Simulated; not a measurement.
Abstraction of H: SiH(CH3)(OH)2 + CHO2 → SiH(CH2)(OH)2 + CH2O2

Species: SiH(CH3)(OH)2, singlet; CHO2 `O=[C]O`, doublet; SiH(CH2)(OH)2, doublet; CH2O2 (formic acid) `O=CO`, singlet. A radical takes H: the energy is the difference in strength between two C–H bonds in different surroundings.

Shapes, held fixed at every level: PBE0-D4/def2-TZVP. Flexible molecules stand in one conformer, not always the lowest. Programs: an electronic-structure code. Electronic energies: no zero-point or thermal term.

| level | kind | ΔE (kJ/mol) | less CCSD(T)/CBS estimate |
| --- | --- | --- | --- |
| HF/def2-TZVPP | Hartree–Fock | -13.9 | -23.8 |
| B3LYP-D4/def2-TZVPP | global hybrid | +13.5 | +3.6 |
| PBE0-D4/def2-TZVPP | global hybrid | +13.8 | +3.9 |
| wB97M-V/def2-TZVPP | range-separated hybrid | +12.6 | +2.7 |
| B2PLYP/def2-TZVPP | double hybrid | +13.7 | +3.8 |
| MP2/def2-TZVPP | perturbation theory | +13.2 | +3.3 |
| CCSD(T)/CBS estimate | coupled cluster or CI | +9.9 | 0.0 |

The highest level, CCSD(T)/CBS estimate, gives ΔE = +9.9 kJ/mol; the levels span -13.9 to +13.8. They disagree on the sign: 6 of 7 are positive. The column of differences is taken from that level and isn't an error. No measured value is set beside it here. Open shells run unrestricted unless RO is named. The CBS estimate extrapolates MP2 from def2-TZVPP and def2-QZVPP and adds CCSD(T) − MP2 in the triple-zeta set, cores frozen.

Time and hardware: 23 of the runs behind this (inputs of 4 to 10 atoms) needed 1.3 s to 1.9 min of wall time each (median 4.5 s), on 2 threads of AMD EPYC or AMD EPYC 7R13 (where recorded), plus one NVIDIA H100 GPU for one of the runs. Some hosts and some GPUs were shared, and the program was a development build.
